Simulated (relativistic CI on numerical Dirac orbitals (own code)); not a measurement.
# Pa XXXIV: sensitivity of the levels to the model

Base calculation: Dirac-Coulomb-Breit CI, orbitals from a KLI potential per configuration, QED by a radiative potential, unscaled Slater integrals.

Configuration list (outside the closed core [Ar] 3d10): 4s2 4p6 4d10 4f12, 4s2 4p6 4d10 4f11 5s, 4s2 4p6 4d9 4f13, 4s2 4p6 4d10 4f10 5s2, 4s2 4p6 4d10 4f11 5p, 4s2 4p6 4d8 4f14, 4s2 4p6 4d10 4f10 5s 5p, 4s2 4p5 4d10 4f13, 4s2 4p6 4d9 4f12 5s, 4s2 4p6 4d10 4f11 5f, 4s 4p6 4d10 4f13, 4s2 4p4 4d10 4f14, 4s2 4p6 4d10 4f11 6s, 4s2 4p6 4d10 4f11 6p, 4s2 4p5 4d9 4f14, 4p6 4d10 4f14. Levels of other configurations are missing.

The lowest level and the first level of each name with at least 55 % of one term (blank where a level has no safe partner in the second run):

```csv
Level,Base (cm⁻¹),Shift (cm⁻¹)
4s2 4p6 4d10 4f12 3H_6,0,0
4s2 4p6 4d10 4f12 3F_4,12367,+11
4s2 4p6 4d10 4f12 3H_5,82349,-300
4s2 4p6 4d10 4f12 3F_3,100554,-300
4s2 4p6 4d10 4f12 3P_0,122956,-34
4s2 4p6 4d10 4f12 3P_2,139755,-307
4s2 4p6 4d10 4f12 1I_6,154621,-290
4s2 4p6 4d10 4f12 3P_1,167429,-300
4s2 4p6 4d10 4f12 3H_4,176396,-608
4s2 4p6 4d10 4f12 1S_0,314448,-565
4s2 4p6 4d10 4f11 5s 5I°_8,1399805,-7878
4s2 4p6 4d10 4f11 5s 3I°_7,1416762,-7854
4s2 4p6 4d10 4f11 5s 5I°_7,1484484,-8160
4s2 4p6 4d10 4f11 5s 3D°_3,1501594,-7908
```

At this charge energies of transitions that change n are usually good to better than 1 %, and those within a shell (Δn = 0) to a few per cent. Terms inside the open d or f shell come out 10 to 20 % too wide with unscaled integrals.

Question: One thing was changed in a second run, which moved the levels as shown. Which?
A. QED terms removed
B. one mean potential for all configurations
C. Breit term removed
D. configuration mixing switched off

Answer: A. QED terms removed. QED shifts follow the density of s (and p1/2) electrons at the nucleus, so configurations move by their count of such electrons; where none moves, the smaller shifts of p3/2 electrons and of j = l + 1/2 against j = l − 1/2 set the pattern.

LS names give the leading component of a level, which can be under half, so a name can repeat, a term be missing and a line seem to break the LS rules.

Time and hardware: of two timed runs behind this, the shorter needed 2.6 s of wall time and the longer 3.2 s, on one thread (processor not recorded).
